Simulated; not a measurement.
Isomers of C$_{3}$H$_{10}$Si$_{2}$, relaxed with PBE0-D4/def2-TZVP; electronic energies, one conformer each and not always the lowest. Functionals use def2-TZVPP; CBS adds triple-zeta CCSD(T) − MP2 to the MP2 limit of def2-TZVPP and def2-QZVPP.

Task: Order them by energy at frozen-core CCSD(T)/CBS, lowest first. (An estimate is asked.)
A. `[SiH3]CC1C[SiH2]1`
B. `C[SiH2]/C=C/[SiH3]`
C. `C=C([SiH3])C[SiH3]`
D. `[SiH3]C[SiH]1CC1`
E. `C[SiH]1C[SiH2]C1`

Result: E (0.0 kJ/mol), B (110.2 kJ/mol), D (140.9 kJ/mol), C (149.2 kJ/mol), A (193.6 kJ/mol).

Task: How do PBE0-D4, B2PLYP, HF/CBS(def2), r2SCAN-D4 place them (kJ/mol, against `C[SiH]1C[SiH2]C1`)? (An estimate is asked.)

Result: The calculation gave: 
```json
{"isomer": "`[SiH3]C[SiH]1CC1`", "PBE0-D4": "141.5", "B2PLYP": "136.1", "HF/CBS(def2)": "136.8", "r2SCAN-D4": "139.8"}
{"isomer": "`C=C([SiH3])C[SiH3]`", "PBE0-D4": "165.7", "B2PLYP": "141.7", "HF/CBS(def2)": "119.6", "r2SCAN-D4": "162.0"}
{"isomer": "`[SiH3]CC1C[SiH2]1`", "PBE0-D4": "195.0", "B2PLYP": "189.5", "HF/CBS(def2)": "192.6", "r2SCAN-D4": "195.5"}
{"isomer": "`C[SiH2]/C=C/[SiH3]`", "PBE0-D4": "128.9", "B2PLYP": "99.7", "HF/CBS(def2)": "74.2", "r2SCAN-D4": "121.6"}
```

Wall times of runs on species here (15 atoms): PBE0-D4/def2-TZVPP single point (5 runs), 2.7 to 6 s each; CCSD(T)/def2-TZVPP single point (5 runs), 6.1 to 22 min each. They ran on 4 threads of various AMD EPYC, Arm Neoverse and Intel Xeon processors. The hosts were shared, and the program was a development build.
